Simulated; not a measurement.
The numbers below are computed, except where a source is named.
Species: Ra IV. Configuration: [Hg] 6p5. Level of theory: scalar-relativistic Kohn-Sham, r2SCAN, spin-polarised, spherical densities, finite nucleus; open shells are filled with parallel spins first (spin-orbit coupling, left out, can overturn this in heavy ions); meta-GGA in the generalised Kohn-Sham scheme; Fermi nuclear charge, rms radius 5.7211 fm (a radial shooting solver on a logarithmic mesh with Libxc functionals).

Radial electron density D(r) = 4 pi r^2 rho(r):

r (bohr),D(r) (e/bohr),spin D(r)
0.001724,35.58,-0.0000421
0.002007,42.71,-0.0000424
0.002355,51.30,-0.0000366
0.002764,60.94,-0.0000195
0.003217,70.94,0.0000148
0.003776,82.06,0.0000826
0.004395,92.76,0.000195
0.005158,103.5,0.000394
0.006053,113.0,0.000720
0.007047,120.0,0.00120
0.008269,124.4,0.00198
0.009704,125.4,0.00315
0.0113,123.1,0.00472
0.01326,118.4,0.00698
0.01556,113.3,0.00992
0.01811,110.7,0.0133
0.02125,112.9,0.0171
0.02494,122.0,0.0204
0.02904,136.5,0.0222
0.03407,153.9,0.0214
0.03999,167.3,0.0170
0.04655,170.4,0.00979
0.05463,161.9,0.00170
0.06411,146.6,-0.00199
0.07463,135.6,0.00313
0.08758,136.8,0.0182
0.102,149.5,0.0345
0.1196,161.8,0.0403
0.1404,157.2,0.0261
0.1635,134.3,0.00431
0.1918,106.7,0.0000870
0.2251,95.85,0.0314
0.2621,104.2,0.0705
0.3075,114.2,0.0723
0.3609,106.1,0.0253
0.4201,81.89,-0.00418
0.493,55.12,0.0477
0.5786,39.82,0.153
0.6735,34.84,0.191
0.7904,31.31,0.100
0.9276,24.90,-0.0159
1.08,17.68,0.0161
1.267,11.88,0.258
1.487,8.590,0.570
1.731,6.643,0.734
2.032,4.729,0.676
2.365,2.920,0.470
2.775,1.400,0.238
3.257,0.5092,0.0874
3.792,0.1452,0.0241
4.45,0.02740,0.00423
5.222,0.003456,0.000473
6.079,0.0003154,0.0000365

D(r) has 4 maxima, at r = 0.00932, 0.0451, 0.126, 0.315 bohr, and minima at 0.0186, 0.0796, 0.223 bohr, inside which lie 1.86, 10.87, 30.02 electrons.

Run time: the calculation behind this took 0.34 s of wall time on one thread (processor not recorded).
